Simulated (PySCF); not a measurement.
Electric field gradients and quadrupole coupling constants

Compound: Mo(SbMe3)(CO)5, C8H9MoO5Sb (singlet state).
Cartesian coordinates in Å at the PBE0-D3(BJ)/def2-SVP level; atoms count from 1:
```
atom  x, y, z in Å
Mo1   -0.0153   -0.0250   -1.8462
Sb2    0.0007    0.0051    0.8953
C3     1.7546    0.7416    1.8841
C4    -1.4939    1.1776    1.8888
C5    -0.2498   -1.8509    1.9385
H6     1.6321    0.6900    2.9748
H7     1.9274    1.7830    1.5789
H8     2.6195    0.1364    1.5785
H9    -1.3917    2.2267    1.5781
H10   -2.4883    0.8161    1.5909
H11   -1.3824    1.1005    2.9792
H12   -1.2160   -2.2924    1.6570
H13    0.5528   -2.5410    1.6432
H14   -0.2189   -1.6886    3.0249
C15   -0.0312   -0.0364   -3.8403
O16   -0.0399   -0.0438   -4.9880
C17    2.0244    0.0080   -1.8462
O18    3.1702    0.0268   -1.8430
C19   -2.0543   -0.0573   -1.8079
O20   -3.2000   -0.0756   -1.7840
C21   -0.0490    2.0138   -1.8393
O22   -0.0708    3.1597   -1.8330
C23    0.0195   -2.0648   -1.8200
O24    0.0427   -3.2103   -1.8046
```

Field gradients from the PBE0/pcSseg-1 (def2-TZVP on Mo, def2-TZVP on Sb) density (PySCF, non-relativistic but for the core potentials past Kr), principal values in atomic units, ordered |Vxx| ≤ |Vyy| ≤ |Vzz|:

```json
{"atom": "O16", "Vxx": "0.0860", "Vyy": "0.0866", "Vzz": "-0.1726"}
{"atom": "O18", "Vxx": "0.0740", "Vyy": "0.1653", "Vzz": "-0.2393"}
{"atom": "O20", "Vxx": "0.0708", "Vyy": "0.1666", "Vzz": "-0.2374"}
{"atom": "O22", "Vxx": "0.0687", "Vyy": "0.1681", "Vzz": "-0.2368"}
{"atom": "O24", "Vxx": "0.0757", "Vyy": "0.1657", "Vzz": "-0.2414"}
```

Problem. Find the asymmetry η = (Vxx − Vyy)/Vzz and the couplings χ = eQV/h (234.96 MHz × Q in barn × V in au), with Q(17O) = −0.0256 b.

Solution. 
| atom | environment | nucleus | η | χzz (MHz) | χxx (MHz) | χyy (MHz) |
| --- | --- | --- | --- | --- | --- | --- |
| O16 | oxygen bonded to C | 17O | 0.00 | 1.038 | -0.517 | -0.521 |
| O18 | oxygen bonded to C | 17O | 0.38 | 1.440 | -0.445 | -0.995 |
| O20 | oxygen bonded to C | 17O | 0.40 | 1.428 | -0.426 | -1.002 |
| O22 | oxygen bonded to C | 17O | 0.42 | 1.425 | -0.413 | -1.011 |
| O24 | oxygen bonded to C | 17O | 0.37 | 1.452 | -0.455 | -0.997 |

The gradient is axial or nearly so (η below 0.05) at O16. The tensor is traceless: Vxx + Vyy + Vzz = 0.

Problem. What is Vzz at O18 in SI units (1 au = 9.71736 × 10²¹ V/m²)?

Solution. -0.2393 au = -2.326 × 10²¹ V/m².

Problem. What couplings would deuterons (Q(2H) = 0.00286 b) have in place of the hydrogens, at this geometry?

Solution. 
```tsv
atom	bonded to	bond length (Å)	Vzz (au)	η	χzz (kHz)
H6	C3	1.099	0.2988	0.02	201
H7	C3	1.099	0.2974	0.01	200
H8	C3	1.099	0.2967	0.01	199
H9	C4	1.099	0.2971	0.01	200
H10	C4	1.099	0.2966	0.01	199
H11	C4	1.099	0.2986	0.02	201
H12	C5	1.099	0.2972	0.01	200
H13	C5	1.099	0.2971	0.01	200
H14	C5	1.099	0.2986	0.02	201
```

Isolated species at its PBE0-D3(BJ)/def2-SVP geometry, gas phase. Atoms past krypton carry effective core potentials; spin–orbit coupling is left out. With so small a basis the couplings can be 20 % off.

The PySCF run behind this (24 atoms in its input) took 80 s on 2 threads of AMD EPYC 9R45, with a peak memory of 3.4 GiB. The host was shared with other jobs.
